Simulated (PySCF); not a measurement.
Compound: C4H10OSi.
Bonds: C1–Si2, Si2–O3, O3–C4, C4–C5, C5–C6, C4–C6. Hydrogens: H7, H8, H9 on C1; H10, H11 on Si2; H12 on C4; H13, H14 on C5; H15, H16 on C6.

Level: B3LYP/def2-SVPD in PySCF, non-relativistic, on one gas-phase PBE0-D3(BJ)/def2-SVP geometry that isn't relaxed in the solvent. The solvent is an IEF-PCM continuum (cavity from Bondi-type radii × 1.2). The model holds no explicit solvent molecules, cavitation or dispersion.

Gas phase at B3LYP/def2-SVPD: HOMO -7.29 eV, LUMO 0.42 eV, dipole 0.37 D.

Question: What does the continuum do to the energy, the frontier levels and the dipole at B3LYP/def2-SVPD in acetone and methanol?

Answer: 
| solvent | ε | E(solvent) − E(gas) (kJ/mol) | polarisation term (kJ/mol) | distortion of the solute (kJ/mol) | HOMO (eV) | LUMO (eV) | dipole (D) |
| --- | --- | --- | --- | --- | --- | --- | --- |
| acetone | 20.49 | -9.92 | -11.05 | 1.13 | -7.29 | 0.54 | 0.59 |
| methanol | 32.61 | -10.26 | -11.47 | 1.21 | -7.29 | 0.54 | 0.60 |

Polarisation term: ½ Σ q·V over the induced surface charges. Distortion: the rise of the solute's own energy as its density leaves the gas-phase optimum. From acetone to methanol the lowering changes by a factor 1.03, Onsager's factor (ε − 1)/(2ε + 1) by 1.03 and ε itself by 1.6.

Question: How does the static polarisability (B3LYP/def2-SVPD, frozen core, with the continuum's full static response) change?

Answer: 
```csv
medium,isotropic (au),principal values (au),⟨r²⟩ of the electrons (bohr²)
gas,77.9,"69.5, 73.3, 90.9",976.8
acetone,101.6,"95.4, 99.3, 110.3",975.9
methanol,102.6,"96.6, 100.3, 110.8",975.8
```

The isotropic value in methanol is 1.32 times the gas-phase one; no cavity-field correction is applied. ⟨r²⟩ is taken about the centre of nuclear charge.

Conformer computed: `[CH3:1][SiH2:2][O:3][CH:4]1[CH2:5][CH2:6]1`: C1–Si2–O3–C4 -178°, Si2–O3–C4–C5 -148°.

Timing: 3 timed runs behind this (TDDFT B3LYP/def2-SVPD; inputs of 16 atoms) took 58 to 71 s of wall time each, on one thread (processor not recorded).
